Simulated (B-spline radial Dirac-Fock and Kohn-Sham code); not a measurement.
Photoemission from No at 1810 eV, detector at θ = 90°, φ = 0°

System: the free nobelium atom, [Rn] 5f14 7s2. These are calculated numbers from an atomic code on a B-spline grid; the model is Dirac-Hartree-Slater photoionisation with a Latter tail; cross sections with all multipoles, angular parameters from the dipole term and its interference with E2. Thresholds are orbital energies of the model. For linearly polarised light dσ/dΩ = σ/(4π) [1 + β P₂(cos θ) + (δ + γ cos²θ) sin θ cos φ], with θ from the polarisation vector and φ the angle between the beam and the projection of the electron momentum on the plane normal to the polarisation. The dipole factor is 1 + βP₂ and the non-dipole term is the rest of the bracket. Open shells are filled statistically over j.

```tsv
subshell	threshold (eV)	σ (kb)	β	γ	δ	dipole factor	non-dipole term	dσ/dΩ (kb/sr)
4p3/2	1448.2	96.2	0.37	0.19	0.148	0.813	+0.148	7.36
4d3/2	1138.6	141	0.36	0.19	0.110	0.822	+0.110	10.4
4d5/2	1063.1	217	0.80	0.24	0.065	0.599	+0.065	11.5
4f5/2	653.8	309	0.86	-0.03	0.042	0.568	+0.042	15.0
4f7/2	632.4	392	0.90	-0.02	0.045	0.551	+0.045	18.6
5s	482.1	8.60	1.26	0.80	0.005	0.372	+0.005	0.258
5p1/2	399.7	7.08	1.12	0.86	-0.010	0.438	-0.010	0.241
5p3/2	286.4	30.6	1.15	0.37	0.004	0.426	+0.004	1.05
5d3/2	164.8	34.3	0.96	0.10	0.000	0.518	0.000	1.41
5d5/2	148.1	50.2	1.28	0.05	0.001	0.358	+0.001	1.44
5f5/2	12.96	31.0	1.08	0.06	0.045	0.458	+0.045	1.24
5f7/2	10.40	38.0	1.10	0.07	0.047	0.452	+0.047	1.51
6s	68.39	1.94	1.34	0.75	0.002	0.330	+0.002	0.0513
6p1/2	43.26	1.38	1.28	0.78	-0.022	0.362	-0.022	0.0374
6p3/2	25.73	4.49	1.23	0.33	-0.004	0.386	-0.004	0.136
7s	5.77	0.141	1.35	0.74	0.002	0.325	+0.002	0.00367
```
